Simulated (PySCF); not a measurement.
SMILES C[S][Al]([S]C)[S]C (C3H9AlS3) (GFN2-xTB optimised geometry):

```
16

Al     0.100    -0.675     0.000
S      2.303    -0.675     0.000
C      2.635    -2.475     0.000
H      3.213    -2.703     0.889
H      3.213    -2.703    -0.890
H      1.703    -3.038     0.000
S     -1.001     1.233     0.000
C      0.392     2.420     0.002
H      1.345     1.895    -0.002
H      0.302     3.031     0.894
H      0.299     3.038    -0.885
S     -1.001    -2.583     0.001
C     -2.726    -1.970     0.001
H     -3.213    -2.357     0.890
H     -3.212    -2.355    -0.889
H     -2.747    -0.881     0.002
```

Computed with CAM-B3LYP/def2-TZVP (PySCF 2.14.0).

Q: What are the frontier orbital energies and the dipole moment?

A: HOMO-2 -9.00 eV, HOMO-1 -8.21 eV, HOMO -8.21 eV, LUMO 0.59 eV, LUMO+1 0.63 eV; dipole moment 0.00 D.

On the same geometry PBE/def2-TZVP (PySCF) gives HOMO-2 -6.41 eV, HOMO-1 -5.73 eV, HOMO -5.73 eV, LUMO -1.17 eV, LUMO+1 -1.07 eV; dipole moment 0.00 D.

Meta-Löwdin charges at CAM-B3LYP/def2-TZVP: Al1 0.61, S2 -0.23, C3 -0.37, H4 0.13, H5 0.13, H6 0.13, S7 -0.23, C8 -0.37, H9 0.13, H10 0.13, H11 0.13, S12 -0.23, C13 -0.37, H14 0.13, H15 0.13, H16 0.13.
